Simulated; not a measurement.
Consider the substitution at a C–Si bond: `OC[SiH2][AsH2]` + `[NH2][GeH3]` → `OC[NH][GeH3]` + `[SiH3][AsH2]`.

Gas-phase electronic energies from the program, PBE0-D4/def2-TZVP geometries. CBS: MP2 limit from def2 TZ/QZ plus the TZ coupled-cluster correction, frozen cores. DFT in def2-TZVPP. For As, Ge outer-core shells are correlated without core-valence functions, which leaves a few kJ/mol of doubt a bond. Scalar relativity is left out up to krypton. Each species was taken in one conformer, which may not be the lowest.

| level | ΔE (eV) |
| --- | --- |
| PBE0-D4 | 0.25 |
| B2PLYP | 0.23 |
| SCS-MP2/def2-QZVPP | 0.25 |
| MP2/CBS(def2) | 0.29 |

Task: What does CCSD(T)/CBS give? (Estimate.)

Result: the program gave: +0.26 eV. The listed levels differ from it by -0.01, -0.03, -0.01, 0.03 eV.

Largest T1 diagnostic among the species: 0.011.

In def2-TZVPP, CCSD(T) changes the Hartree–Fock value by +0.05 eV (the triples alone add +0.00 eV) and MP2 changes it by +0.08 eV.

CCSD(T)/CBS has its own doubt, a few kJ/mol and more with outer-core shells, so smaller differences from it don't rank the levels.

Wall-clock times of runs on species here (7 to 11 atoms): PBE0-D4/def2-TZVPP single point (4 runs), 1.2 to 3.5 s each; CCSD(T)/def2-TZVPP single point (4 runs), 14 s to 3.3 min each. They ran on 2 to 4 threads of Arm Neoverse V1 or Arm Neoverse V2 (where recorded). Some hosts were shared, so the times are rough. The program was a development build.
